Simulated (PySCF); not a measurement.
C₃H₉FSi, singlet, at a GFN2-xTB geometry; M062X/6-31G, IEF-PCM(dimethylsulfoxide) in PySCF.

Here is a job for PySCF.
```python
from pyscf import gto, scf, dft, solvent

mol = gto.Mole()
mol.atom = '''
    Si    0.98344795   -0.48385720    0.05591295
    F     2.39591589    0.09738130   -0.46848746
    C    -0.30072375    0.88068690   -0.24090346
    C    -1.62136418    0.69437175    0.50509836
    C    -2.35070158   -0.57570849    0.08876617
    H     0.78028706   -1.68483745   -0.74318927
    H     1.20201134   -0.75349245    1.47100229
    H     0.13506407    1.83841344    0.05641099
    H    -0.51123595    0.96284002   -1.31040407
    H    -2.26801658    1.55490592    0.31136161
    H    -1.43103789    0.66420644    1.58024836
    H    -1.76853958   -1.45563613    0.35264126
    H    -3.31697804   -0.64107507    0.58423513
    H    -2.51633187   -0.58385676   -0.98646673
'''
mol.basis = '6-31g'
mol.verbose = 3
mol.build()

mf = dft.RKS(mol)
mf.xc = 'm062x'
mf = mf.PCM()
mf.with_solvent.method = 'IEF-PCM'
mf.with_solvent.eps = 46.826
mf.kernel()
mf.analyze()
```

### Question
Predict the main parts of the log of this PySCF run. (The charges that `analyze()` prints under the heading "Mulliken atomic charges" are taken in meta-Löwdin orthogonalised orbitals, so they differ from plain Mulliken charges.)

### Answer

```
WARN: PCM is an experimental feature. It is still in testing.
Features and APIs may be changed in the future.

converged SCF energy = -508.890876397622
**** MO energy ****
MO #1   energy= -67.0518673929822  occ= 2
MO #2   energy= -25.2209107508942  occ= 2
MO #3   energy= -10.5384370415635  occ= 2
MO #4   energy= -10.529833538779   occ= 2
MO #5   energy= -10.5240726899946  occ= 2
MO #6   energy= -5.60362336315262  occ= 2
MO #7   energy= -3.91288190525225  occ= 2
MO #8   energy= -3.90974092925258  occ= 2
MO #9   energy= -3.90889604650176  occ= 2
MO #10  energy= -1.31175831817136  occ= 2
MO #11  energy= -0.883750000941991 occ= 2
MO #12  energy= -0.774360553748674 occ= 2
MO #13  energy= -0.67545844856047  occ= 2
MO #14  energy= -0.623698122832346 occ= 2
MO #15  energy= -0.535584824640887 occ= 2
MO #16  energy= -0.528805587631331 occ= 2
MO #17  energy= -0.51868560381255  occ= 2
MO #18  energy= -0.503520219558074 occ= 2
MO #19  energy= -0.485379735887934 occ= 2
MO #20  energy= -0.46189867709108  occ= 2
MO #21  energy= -0.42720436586921  occ= 2
MO #22  energy= -0.401254271332933 occ= 2
MO #23  energy= -0.39525395904429  occ= 2
MO #24  energy= -0.386354711437964 occ= 2
MO #25  energy= -0.35046865391235  occ= 2
MO #26  energy= 0.0511182537446941 occ= 0
MO #27  energy= 0.103992634934849  occ= 0
MO #28  energy= 0.148318821002444  occ= 0
MO #29  energy= 0.160947922733056  occ= 0
MO #30  energy= 0.169634293107155  occ= 0
MO #31  energy= 0.178708374627496  occ= 0
MO #32  energy= 0.196863688709614  occ= 0
MO #33  energy= 0.216843388537403  occ= 0
 ** Mulliken atomic charges  **
charge of    0Si =      0.82608
charge of    1F =     -0.51336
charge of    2C =     -0.42972
charge of    3C =     -0.17166
charge of    4C =     -0.32316
charge of    5H =     -0.08048
charge of    6H =     -0.08115
charge of    7H =      0.12497
charge of    8H =      0.12016
charge of    9H =      0.10645
charge of   10H =      0.10013
charge of   11H =      0.10104
charge of   12H =      0.11303
charge of   13H =      0.10767
Dipole moment(X, Y, Z, Debye): -3.11114, -0.29594,  0.76328
```
